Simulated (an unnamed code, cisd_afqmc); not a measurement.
System: SiN, charge 0, doublet. SiN (SMILES [Si]#N, doublet).
B3LYP-D3(BJ)/def2-TZVP minimum from the unnamed code:
```
Si
N 1 1.5675
```
Charge 0, spin multiplicity 2.

Atomisation energy term by term, kcal/mol (programs: unnamed code, cisd_afqmc). Radicals and triplets start from unrestricted determinants; spin-orbit coupling is neglected. Cores are frozen in correlated methods. Rows without X2C or -DK are non-relativistic. The Monte Carlo rows (phaseless AFQMC, CISD trial, step 0.005/hartree) carry one-sigma bars that omit the constraint's bias. Outlying blocks are dropped, and bars are widened where a walk drifts. Over all cases where full CI ran beside it in this data, AFQMC minus full CI had a median of +0.1 mEh and passed +0.4 mEh in a tenth of the cases. CBS(X,Y): correlation extrapolated as X^-3, Hartree-Fock from the larger set (Q,5: extrapolated as (X+1)exp(-9√X)). A bracket is a step between two methods taken in the basis named. '+ core + X2C': CCSD(T) terms for core correlation (cc-pwCVTZ, 1s frozen past Ne) and scalar relativity (cc-pVTZ-DK). The UHF reference of NSi (N#[Si], doublet) is spin-contaminated (<S^2> up to 0.45 over the pure value in the sets run).

```csv
term,basis,kcal/mol
Hartree-Fock,"CBS(cc-pV(Q+d)Z,cc-pV(5+d)Z)",31.03
CCSD correlation,"CBS(cc-pV(Q+d)Z,cc-pV(5+d)Z)",66.34
(T),"CBS(cc-pV(Q+d)Z,cc-pV(5+d)Z)",8.89
CCSDT(Q) - CCSD(T),cc-pV(Q+d)Z,2.71
CCSDTQ - CCSDT(Q),cc-pV(D+d)Z,-0.31
core correlation,cc-pwCVTZ,0.81
scalar relativity,"X2C, cc-pVTZ-DK",-0.18
minus zero-point energy,"B3LYP-D3(BJ)/def2-TZVP, harmonic",-1.69
sum: D0,,107.6
```

The step beyond CCSD(T) by other levels: CCSDTQ in cc-pV(D+d)Z 2.78; AFQMC/CISD in cc-pV(D+d)Z 0.19 ± 0.25; CCSDT(Q) in cc-pV(D+d)Z 3.09; CCSDT(Q) in cc-pV(T+d)Z 2.77 kcal/mol.
